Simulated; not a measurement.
Compare A (`CC1(Br)CO1`) with its isomer B (`C/C(O)=C/Br`).

Computed with an electronic-structure code on PBE0-D4/def2-TZVP structures; ΔE is electronic, products minus reactants. CCSD(T)/CBS is the MP2 limit (def2-TZVPP, def2-QZVPP) plus CCSD(T) − MP2 in def2-TZVPP, frozen cores. Functionals use def2-TZVPP. For Br outer-core shells are correlated without core-valence functions, which leaves a few kJ/mol of doubt a bond. Scalar relativity is left out up to krypton. Each species was taken in one conformer, which may not be the lowest.

Q: Which isomer does CCSD(T)/CBS put lower? Give the gap. (Best estimate.)

A: Computed: B, by 17.7 kcal/mol.

Q: Give E(B) − E(A) in kcal/mol with r2SCAN-D4, CCSD(T)/def2-SVP, B2PLYP, CCSD/def2-TZVPP, PBE-D4, MP2/def2-TZVPP, BLYP-D4. (Best estimate.)

A: the program gave: r2SCAN-D4 -16.5, CCSD(T)/def2-SVP -16.1, B2PLYP -18.3, CCSD/def2-TZVPP -17.2, PBE-D4 -16.2, MP2/def2-TZVPP -16.1, BLYP-D4 -19.0. None reverses the order clearly.

Q: Does the order hold for the free energy at 298.15 K (harmonic terms from PBE0-D4)? (Estimate.)

A: Computed: Yes: G(B) − G(A) = -18.2 kcal/mol, for one conformer each.

Largest T1 diagnostic: 0.011.

In def2-TZVPP, CCSD(T) changes the Hartree–Fock value by +2.6 kcal/mol (the triples alone add +0.0 kcal/mol) and MP2 changes it by +3.7 kcal/mol. Leaving LDA and LC-ωPBE aside and taking each functional with its dispersion term where it has one, the values, not all of them listed here, spread over 4.6 kcal/mol, from BHLYP-D4 to ωB97X-V. LDA lies −0.9 kcal/mol from PBE without D4.

Wall-clock times of runs on species here (10 atoms): BLYP-D4/def2-TZVPP single point (2 runs), 1.7 to 2.2 s each; BHLYP-D4/def2-TZVPP single point (2 runs), 3 to 3.4 s each; CCSD(T)/def2-SVP single point (2 runs), 7 to 9.5 s each; CCSD(T)/def2-TZVPP single point (2 runs), 2.6 to 4.5 min each. They ran on 4 threads of AMD EPYC 7B13 or Arm Neoverse V1. The hosts were shared, so the times are rough. The program was a development build.
